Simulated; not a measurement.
A geometry optimisation was started from the structure below. HgH2, start shape: bent 150.

```xyz
3

Hg     0.0000     0.0000    -0.2893
H      1.6192     0.0000     0.1446
H     -1.6192     0.0000     0.1446
```
Charge 0, spin multiplicity 1.

Method: PBE-D3(BJ)/def2-TZVP with def2 ECPs, restricted as run.

After 5 energy evaluations the energy has fallen by 39.19 kJ/mol and the intended bonds are there, in a shape that is linear. The end point (D∞h): minimum.

Final geometry:
```xyz
3

Hg     0.0000     0.0000     0.0000
H      1.6587     0.0000     0.0000
H     -1.6587     0.0000     0.0000
```

Spin–orbit coupling is left out, which matters for heavy atoms. Bonds are judged by distance (1.2 times the sum of covalent radii, 1.32 for bridging hydrogen, 1.5 where pieces are held stiffly; atoms across a flat four-ring of two O, N, S or halogen bridges, and doubly bridged s-block atoms, are not joined).
